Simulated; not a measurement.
`C#[C][AlH][CH2]C` + `[NH2][AlH][SiH3]` → `C[CH2][AlH][AlH][SiH3]` + `C#CN`  (formal exchange of groups at the Al–C bond)

Gas-phase electronic energies from the program, PBE0-D4/def2-TZVP geometries. CBS: MP2 limit from def2 TZ/QZ plus the TZ coupled-cluster correction, frozen cores. This one scheme is used for every species. DFT in def2-TZVPP. B3LYP here is the variant with VWN-RPA as its local correlation; programs differ in this. One conformer a species, not always the lowest.

`C#[C][AlH][CH2]C`:

```xyz
12

C     1.578   -1.134   -2.366
C     0.992   -1.250   -1.312
Al    0.062   -1.392    0.354
C    -0.707    0.212    1.158
C    -0.515    1.519    0.390
H     2.094   -1.037   -3.295
H    -0.051   -2.822    1.027
H    -0.294    0.299    2.173
H    -1.775    0.016    1.321
H    -0.954    1.467   -0.609
H     0.543    1.753    0.252
H    -0.973    2.369    0.905
```

`[NH2][AlH][SiH3]`:

Cartesian coordinates in Å:
```
N 0.575 -0.261 -1.876
Al 0.882 -0.382 -0.139
Si -0.876 0.388 1.385
H -0.270 0.102 -2.287
H 1.219 -0.545 -2.598
H 2.280 -0.984 0.310
H -1.349 -0.710 2.278
H -2.068 0.906 0.653
H -0.392 1.485 2.274
```

`C[CH2][AlH][AlH][SiH3]`:

Cartesian coordinates in Å:
```
C 1.665 1.223 -1.028
C 1.203 0.097 -1.949
Al 0.128 -1.330 -1.122
Al -0.453 -1.270 1.405
Si -2.344 0.039 2.298
H 0.818 1.742 -0.570
H 2.255 1.979 -1.555
H 2.286 0.846 -0.210
H 2.065 -0.384 -2.431
H 0.615 0.500 -2.786
H -0.405 -2.499 -2.076
H 0.420 -2.025 2.511
H -3.083 -0.649 3.396
H -1.826 1.324 2.861
H -3.345 0.408 1.255
```

`C#CN`:

```xyz
6

C    -0.966   -1.055    0.208
C    -0.116   -0.226    0.021
N     0.877    0.651   -0.201
H    -1.721   -1.784    0.374
H     0.753    1.239   -1.011
H     1.173    1.175    0.609
```

```json
{"level": "PBE-D4", "ΔE (kJ/mol)": "185.8", "difference from CCSD(T)/CBS": "-41.1"}
{"level": "PBE0-D4", "ΔE (kJ/mol)": "190.1", "difference from CCSD(T)/CBS": "-36.8"}
{"level": "B3LYP-D4", "ΔE (kJ/mol)": "213.9", "difference from CCSD(T)/CBS": "-13.0"}
{"level": "ωB97X-V", "ΔE (kJ/mol)": "211.8", "difference from CCSD(T)/CBS": "-15.1"}
{"level": "B2PLYP", "ΔE (kJ/mol)": "225.0", "difference from CCSD(T)/CBS": "-1.9"}
{"level": "PBE", "ΔE (kJ/mol)": "185.4", "difference from CCSD(T)/CBS": "-41.5"}
{"level": "PBE0", "ΔE (kJ/mol)": "189.9", "difference from CCSD(T)/CBS": "-37.0"}
{"level": "B3LYP", "ΔE (kJ/mol)": "213.2", "difference from CCSD(T)/CBS": "-13.7"}
{"level": "HF/def2-TZVPP", "ΔE (kJ/mol)": "223.5", "difference from CCSD(T)/CBS": "-3.4"}
{"level": "SCS-MP2/def2-TZVPP", "ΔE (kJ/mol)": "236.4", "difference from CCSD(T)/CBS": "9.5"}
{"level": "CCSD/def2-TZVPP", "ΔE (kJ/mol)": "223.0", "difference from CCSD(T)/CBS": "-3.9"}
{"level": "CCSD(T)/def2-TZVPP", "ΔE (kJ/mol)": "223.6", "difference from CCSD(T)/CBS": "-3.3"}
{"level": "HF/def2-QZVPP", "ΔE (kJ/mol)": "225.2", "difference from CCSD(T)/CBS": "-1.7"}
{"level": "SCS-MP2/def2-QZVPP", "ΔE (kJ/mol)": "239.1", "difference from CCSD(T)/CBS": "12.2"}
{"level": "HF/CBS(def2)", "ΔE (kJ/mol)": "225.5", "difference from CCSD(T)/CBS": "-1.4"}
{"level": "CCSD/CBS(def2)", "ΔE (kJ/mol)": "226.3", "difference from CCSD(T)/CBS": "-0.6"}
{"level": "CCSD(T)/CBS", "ΔE (kJ/mol)": "226.9", "difference from CCSD(T)/CBS": "0"}
```

Largest T1 diagnostic among the species: 0.013.

From PBE to PBE0 (25 % exact exchange), in def2-TZVPP and without D4, ΔE moves by +4.5 kJ/mol.

CCSD(T)/CBS has its own doubt, a few kJ/mol and more with outer-core shells, so smaller differences from it don't rank the levels.

Wall times of runs on species here (6 to 15 atoms): PBE-D4/def2-TZVPP single point (4 runs), 0.6 to 2.8 s each on 2 to 4 threads; B3LYP-D4/def2-TZVPP single point (4 runs), 0.75 to 5.5 s each on 2 to 4 threads; wB97X-V/def2-TZVPP single point (4 runs), 1.6 to 8.5 s each on 2 to 4 threads; PBE0-D4/def2-TZVP relaxation (4 runs), 4.1 to 50 s each on 2 to 4 threads; PBE0-D4/def2-TZVP vibrational analysis (2 runs), 15 to 72 s each on 2 threads; CCSD(T)/def2-QZVPP single point, 2.9 min on 2 threads. They ran on various AMD EPYC, Arm Neoverse and Intel Xeon processors (where recorded). Some hosts were shared with other jobs. The program was a development build.
